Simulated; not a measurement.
The numbers below are computed, except where a source is named.
Species: the protactinium ion Pa5+. Configuration: [Rn].

Level of theory: scalar-relativistic Kohn-Sham, PBEsol, spin-polarised, spherical densities, finite nucleus; Fermi nuclear charge, rms radius 5.6995 fm (a radial shooting solver on a logarithmic mesh with Libxc functionals).

Energy parts (hartree):
total: -27179.7613
kinetic: 31780.3687
electron-nucleus: -68472.1520
Hartree: 9965.9605
exchange-correlation: -453.9386

Orbitals (lengths in bohr, moments of r in powers of bohr; r(90%) holds 90 % of the orbital's charge):
| orbital | occ. | eigenvalue (hartree) | <r^4> | <1/r> | <r> | r(90%) |
|---|---|---|---|---|---|---|
| 1s | 2 | -4149.269 | 2.079e-07 | 120.2 | 0.01388 | 0.0257 |
| 2s | 2 | -774.3521 | 0.00002863 | 28.32 | 0.05829 | 0.0910 |
| 2p | 6 | -646.5980 | 0.00002575 | 23.81 | 0.05413 | 0.0885 |
| 3s | 2 | -196.3186 | 0.001011 | 10.45 | 0.1503 | 0.221 |
| 3p | 6 | -160.7319 | 0.001195 | 9.180 | 0.1543 | 0.231 |
| 3d | 10 | -129.2051 | 0.0009213 | 8.529 | 0.1403 | 0.217 |
| 4s | 2 | -51.17000 | 0.02058 | 4.558 | 0.3261 | 0.466 |
| 4p | 6 | -39.53029 | 0.02843 | 4.022 | 0.3507 | 0.506 |
| 4d | 10 | -27.60132 | 0.03592 | 3.634 | 0.3643 | 0.539 |
| 4f | 14 | -14.89168 | 0.04242 | 3.288 | 0.3621 | 0.562 |
| 5s | 2 | -12.85667 | 0.3761 | 2.049 | 0.6811 | 0.961 |
| 5p | 6 | -9.26729 | 0.6151 | 1.773 | 0.7654 | 1.09 |
| 5d | 10 | -5.42575 | 1.250 | 1.472 | 0.8975 | 1.30 |
| 6s | 2 | -3.52486 | 7.640 | 0.9090 | 1.452 | 2.04 |
| 6p | 6 | -2.57470 | 14.92 | 0.7572 | 1.711 | 2.42 |

The highest occupied level is 6p at -70.061 eV. Summed over all electrons, <r^2> = 43.57 bohr^2, which gives a Langevin (diamagnetic) susceptibility term of -34.5 x 10^-6 cm^3/mol. For comparison, the ionisation energy in NIST's Atomic Spectra Database is 72 eV (theoretical). In exact Kohn-Sham theory the highest level is minus the ionisation energy, but local and semilocal functionals leave it too shallow, through self-interaction and a potential that decays too fast; potentials with the right tail come closer. The electron density at the nucleus is 6.289e+06 e/bohr^3 (large components only).

Beside tabulated values, note that scalar-relativistic runs lack spin-orbit coupling.

Cost: the run behind this took 0.22 s of wall time on one thread (processor not recorded).
